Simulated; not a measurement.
These are the eigenvalues of the occupied orbitals of an atom or ion with whole-number occupations (eV). Calculated with a radial shooting solver on a logarithmic mesh with Libxc functionals: scalar-relativistic Kohn-Sham, r2SCAN, spin-unpolarised, spherical densities, finite nucleus; meta-GGA in the generalised Kohn-Sham scheme; Fermi nuclear charge, rms radius of each element as measured or else 0.836 A^(1/3) + 0.57 fm.

| orbital | eigenvalue |
|---|---|
| 1s | -150102.3 |
| 2s | -29289.91 |
| 2p | -23313.78 |
| 3s | -7649.535 |
| 3p | -6024.127 |
| 3d | -4831.342 |
| 4s | -2071.866 |
| 4p | -1542.083 |
| 4d | -1085.160 |
| 4f | -629.7753 |
| 5s | -484.3623 |
| 5p | -314.6776 |
| 5d | -156.5365 |
| 6s | -72.1632 |
| 6p | -33.5643 |
| 5f | -13.0082 |
| 7s | -9.5698 |

Which element is it, and in what charge state? The configuration may be excited.

Answer. Z = 102, nobelium, charge +1: No+ in [Rn] 5f14 7s1. The list shows which subshells hold electrons but not how many an open one holds; the 1s level, -5516.2 hartree, gives Z - s = 105.0 by -(Z - s)^2/2, which with screening and relativity narrows Z to a few neighbours, and the depths of the outer levels then fix element, charge and occupations together.

Cost: the calculation behind this took 0.17 s on one thread (processor not recorded).
